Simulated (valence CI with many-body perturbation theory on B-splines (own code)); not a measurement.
Ds29+: calculated level list

Calculated by configuration interaction combined with many-body perturbation theory (CI+MBPT): three valence electrons over a frozen Dirac-Fock core [Xe] 4f14 5d10, a basis of 8 s, 8 p, 9 d, 9 f, 6 g, 3 h, 2 i functions for each j, with the one-electron correlation potential Σ1, the two-electron term Σ2, the three-electron term Σ3, Breit, model QED; selected CI, second order for the rest, scaled by the run's own slope (own B-spline code, finite nucleus).

The last digits are not significant, and no measured levels were compared; by estimate large intervals hold to a few tenths of a per cent, small ones and those within an open d or f shell to about a per cent. Core correlation moves these levels by up to 11000 cm⁻¹, and in measured spectra 5 to 20 % of such shifts remained as error; rates that hang on mixing are uncertain with them. The start configuration was taken from a lighter ion of the sequence.

Levels 1 to 45 of 61, with energies above the lowest level, (5f5/2^3) J=9/2. "Leading %" is the weight of the configuration and term that name the level; weights of strongly mixed levels are sums over their largest components and can fall short. In the jj column 3d3/2^4 stands for four electrons in 3d with j = 3/2. Lifetimes count E1, E2, E3, M1 and M2 decay at the calculated energies, and are blank where another channel may lead or the interval is too uncertain; long ones can be off by a factor of two.

| No. | Configuration | Term | J | E (cm⁻¹) | Leading % | Lifetime | Second component | g | Leading jj |
| --- | --- | --- | --- | --- | --- | --- | --- | --- | --- |
| 1 | 5f3 | 4I° | 9/2 | 0.0 | 62 |  | 31 % 5f3 2H° | 0.808 | 5f5/2^3 (97 %) |
| 2 | 5f3 | 2D° | 3/2 | 25281 | 42 |  | 36 % 5f3 4F° | 0.790 | 5f5/2^3 (96 %) |
| 3 | 5f3 | 4G° | 5/2 | 41650 | 45 | 206 ms | 32 % 5f3 2F° | 0.793 | 5f5/2^3 (94 %) |
| 4 | 5f3 | 4I° | 11/2 | 53819 | 88 | 208 μs | 11 % 5f3 2H° | 0.978 | 5f5/2^2 5f7/2 (98 %) |
| 5 | 5f3 | 2G° | 9/2 | 68233 | 35 | 322 μs | 28 % 5f3 4I° | 1.001 | 5f5/2^2 5f7/2 (96 %) |
| 6 | 5f2 6s | 4H | 7/2 | 73735 | 84 | 245 μs | 15 % 5f2 6s 2G | 0.702 | 5f5/2^2 6s (98 %) |
| 7 | 5f3 | 4F° | 5/2 | 76723 | 65 | 399 μs | 19 % 5f3 2D° | 0.990 | 5f5/2^2 5f7/2 (98 %) |
| 8 | 5f3 | 2K° | 13/2 | 76828 | 49 | 4.50 ms | 41 % 5f3 4I° | 1.016 | 5f5/2^2 5f7/2 (90 %) |
| 9 | 5f3 | 4S° | 3/2 | 77197 | 38 | 439 μs | 31 % 5f3 4F° | 1.297 | 5f5/2^2 5f7/2 (98 %) |
| 10 | 5f3 | 2G° | 7/2 | 79058 | 52 | 1.27 ms | 24 % 5f3 4F° | 0.995 | 5f5/2^2 5f7/2 (99 %) |
| 11 | 5f2 6s | 4H | 9/2 | 82921 | 47 | 60.8 μs | 32 % 5f2 6s 2H | 0.983 | 5f5/2^2 6s (97 %) |
| 12 | 5f3 | 4G° | 7/2 | 89344 | 58 | 339 μs | 23 % 5f3 4F° | 1.068 | 5f5/2^2 5f7/2 (95 %) |
| 13 | 5f2 6s | 4F | 3/2 | 89736 | 75 | 21.8 μs | 23 % 5f2 6s 2D | 0.512 | 5f5/2^2 6s (95 %) |
| 14 | 5f3 | 2K° | 15/2 | 90080 | 43 | 44.0 ms | 41 % 5f3 2L° | 1.035 | 5f5/2^2 5f7/2 (92 %) |
| 15 | 5f2 6s | 4F | 5/2 | 96631 | 45 | 10.0 μs | 27 % 5f2 6s 2D | 1.056 | 5f5/2^2 6s (95 %) |
| 16 | 5f3 | 4D° | 5/2 | 97772 | 39 | 326 μs | 32 % 5f3 2D° | 1.106 | 5f5/2^2 5f7/2 (96 %) |
| 17 | 5f3 | 4D° | 1/2 | 97975 | 62 | 411 μs | 38 % 5f3 2P° | 0.246 | 5f5/2^2 5f7/2 (99 %) |
| 18 | 5f3 | 4D° | 3/2 | 98183 | 44 | 880 μs | 35 % 5f3 2D° | 1.057 | 5f5/2^2 5f7/2 (94 %) |
| 19 | 5f3 | 2I° | 11/2 | 99807 | 42 | 2.90 ms | 41 % 5f3 2H° | 1.046 | 5f5/2^2 5f7/2 (96 %) |
| 20 | 5f3 | 2H° | 9/2 | 107360 | 33 | 1.65 ms | 26 % 5f3 4G° | 1.091 | 5f5/2^2 5f7/2 (82 %) |
| 21 | 5f3 | 4I° | 13/2 | 120140 | 59 | 127 μs | 38 % 5f3 2K° | 1.038 | 5f5/2 5f7/2^2 (91 %) |
| 22 | 5f3 | 2H° | 9/2 | 132820 | 41 | 122 μs | 30 % 5f3 4F° | 1.074 | 5f5/2 5f7/2^2 (96 %) |
| 23 | 5f2 6s | 4P | 1/2 | 135330 | 66 | 35.3 μs | 22 % 5f2 6s 2S | 2.274 | 5f5/2^2 6s (92 %) |
| 24 | 5f3 | 4F° | 7/2 | 135550 | 47 | 109 μs | 38 % 5f3 2G° | 1.097 | 5f5/2 5f7/2^2 (90 %) |
| 25 | 5f2 6s | 4H | 11/2 | 136080 | 86 | 51.8 μs | 13 % 5f2 6s 2H | 1.123 | 5f5/2 5f7/2 6s (98 %) |
| 26 | 5f3 | 4I° | 15/2 | 136490 | 52 | 280 μs | 44 % 5f3 2L° | 1.078 | 5f5/2 5f7/2^2 (82 %) |
| 27 | 5f3 | 2H° | 11/2 | 137850 | 68 | 241 μs | 14 % 5f3 4G° | 1.089 | 5f5/2 5f7/2^2 (93 %) |
| 28 | 5f2 6s | 4H | 9/2 | 139030 | 49 | 42.0 μs | 19 % 5f2 6s 2G | 1.045 | 5f5/2 5f7/2 6s (97 %) |
| 29 | 5f3 | 4S° | 3/2 | 140210 | 37 | 114 μs | 31 % 5f3 2D° | 1.270 | 5f5/2 5f7/2^2 (96 %) |
| 30 | 5f2 6s | 4F | 7/2 | 141460 | 83 | 13.2 μs | 12 % 5f2 6s 2G | 1.170 | 5f5/2 5f7/2 6s (99 %) |
| 31 | 5f3 | 4D° | 7/2 | 143530 | 57 | 165 μs | 20 % 5f3 2F° | 1.253 | 5f5/2^2 5f7/2 (58 %) |
| 32 | 5f3 | 2D° | 5/2 | 148600 | 70 | 145 μs | 20 % 5f3 4F° | 1.178 | 5f5/2 5f7/2^2 (97 %) |
| 33 | 5f2 6s | 2H | 9/2 | 149290 | 49 | 4.82 μs | 30 % 5f2 6s 4F | 1.070 | 5f5/2 5f7/2 6s (98 %) |
| 34 | 5f3 | 2H° | 9/2 | 150160 | 41 | 91.7 μs | 37 % 5f3 4G° | 1.081 | 5f5/2 5f7/2^2 (90 %) |
| 35 | 5f2 6s | 4F | 5/2 | 150330 | 51 | 6.84 μs | 35 % 5f2 6s 2F | 1.016 | 5f5/2 5f7/2 6s (95 %) |
| 36 | 5f2 6s | 2G | 7/2 | 154070 | 42 | 2.92 μs | 41 % 5f2 6s 2F | 0.991 | 5f5/2 5f7/2 6s (97 %) |
| 37 | 5f3 | 2P° | 1/2 | 154890 | 62 | 178 μs | 38 % 5f3 4D° | 0.412 | 5f5/2 5f7/2^2 (99 %) |
| 38 | 5f3 | 4G° | 11/2 | 155730 | 38 | 160 μs | 35 % 5f3 2I° | 1.099 | 5f5/2 5f7/2^2 (96 %) |
| 39 | 5f3 | 2I° | 13/2 | 159290 | 87 | 427 μs | 13 % 5f3 2K° | 1.056 | 5f5/2 5f7/2^2 (99 %) |
| 40 | 5f3 | 2F° | 5/2 | 162290 | 34 | 18.4 μs | 30 % 5f 6s2 2F° | 0.935 | 5f5/2 5f7/2^2 (68 %) |
| 41 | 5f3 | 2D° | 3/2 | 162500 | 47 | 20.5 μs | 38 % 5f3 4D° | 1.006 | 5f5/2 5f7/2^2 (97 %) |
| 42 | 5f3 | 2L° | 17/2 | 163150 | 100 | 472 μs |  | 1.056 | 5f5/2 5f7/2^2 (100 %) |
| 43 | 5f2 6s | 4H | 13/2 | 163880 | 52 | 14.6 μs | 48 % 5f2 6s 2I | 1.155 | 5f5/2 5f7/2 6s (83 %) |
| 44 | 5f2 6s | 4P | 5/2 | 168510 | 49 | 4.71 μs | 35 % 5f2 6s 2F | 1.272 | 5f5/2 5f7/2 6s (99 %) |
| 45 | 5f2 6s | 4P | 3/2 | 168510 | 62 | 5.52 μs | 20 % 5f2 6s 2D | 1.358 | 5f5/2 5f7/2 6s (96 %) |

Where two levels of one J and parity lie close, their mixing, g and order are uncertain.

The ionisation energy to 5f2 3H_4 of the next ion comes out as 782.23 eV. All 61 levels together are meant to be complete up to 226890 cm⁻¹.

Timing: the run behind this took 3.1 min of wall time on one thread of Intel Xeon at 2.3 GHz. The host was shared with other jobs, which can slow a run.
